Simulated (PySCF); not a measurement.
Numbering as in the mapped SMILES `[F:1][C@@H:2]1[SiH2:3][CH:4]=[CH:5][SiH2:6][C@H:7]1[F:8]`. Each H is labelled by its parent atom. Ha(Si3), Ha(Si6) are cis to F1 on the ring; Hb(Si3), Hb(Si6) are trans to F1 on the ring.

[PySCF: structure optimised with GFN2-xTB; shielding tensors at PBE0/pcSseg-1 (GIAO); non-relativistic Hamiltonian; equivalent nuclei averaged; one computed conformer; in vacuum]

Scale: TMS for ¹³C (σ = 186.93 ppm), ¹H (σ = 31.72 ppm), ²⁹Si (σ = 349.16 ppm); ¹⁹F (σ = 170.95 ppm) against CFCl3 (reference shieldings calculated alike).

```tsv
atoms	nucleus	count	Hirshfeld charge	δ (ppm)
H(C4)/H(C5)	¹H	2	0.04	7.32
Si3/Si6	²⁹Si	2	0.32	-62.0
Ha(Si3)/Hb(Si6)	¹H	2	-0.07	?
C4/C5	¹³C	2	-0.13	151.6
C2/C7	¹³C	2	-0.03	88.0
F1/F8	¹⁹F	2	-0.10	-259.6
H(C2)/H(C7)	¹H	2	0.04	?
Hb(Si3)/Ha(Si6)	¹H	2	-0.07	4.53
```

Q: Estimate the values marked ?.

A: 
- H(C2)/H(C7): 5.63 ppm, hydrogen on an sp3 CH bonded to F and Si; its carbon carries F, which withdraws density
- Ha(Si3)/Hb(Si6): 4.36 ppm, hydrogen on a silicon bonded to 2 C, in a 6-membered ring

Shifts are as computed. Against solution values, carbons near 30 ppm lie about +3 ppm off and those near 130 ppm about +5 ppm. Of 1309 compounds with measured shifts, 239 miss one by over three times the rms of a fit or turn the order of signals round; such compounds aren't used in these exercises. Unscaled 19F shifts against computed CFCl3 carry errors that often reach 10 to 50 ppm.

The PBE0/pcSseg-1 NMR shielding run behind this (16 atoms in its input) needed 55 s on one thread of Arm Neoverse N1, with a peak memory of 0.78 GiB. The host was shared, so the time is rough.
